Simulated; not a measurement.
Hs III, 106 electrons, occupied as [Rn] 5f14 6d5 7s1. All-electron calculation, Dirac Kohn-Sham, LDA (Slater exchange, Perdew-Wang correlation), spin-unpolarised, spherical densities, finite nucleus; open shells are shared between the two j in proportion to 2j + 1; Fermi nuclear charge, rms radius 5.97 fm (estimated from 0.836 A^(1/3) + 0.57 fm). Program: a radial shooting solver on a logarithmic mesh with Libxc functionals.

X-ray form factor f0, the Fourier transform of the density (f0(0) = 106):

| sin(theta)/lambda (1/angstrom) | f0 (electrons) |
|---|---|
| 0.05 | 104.887 |
| 0.1 | 101.831 |
| 0.15 | 97.502 |
| 0.2 | 92.593 |
| 0.25 | 87.592 |
| 0.3 | 82.753 |
| 0.4 | 73.916 |
| 0.5 | 66.312 |
| 0.6 | 59.880 |
| 0.8 | 49.931 |
| 1 | 42.796 |
| 1.25 | 36.305 |
| 1.5 | 31.304 |
| 2 | 23.474 |

Run time: the run behind this took 0.27 s on one thread (processor not recorded).
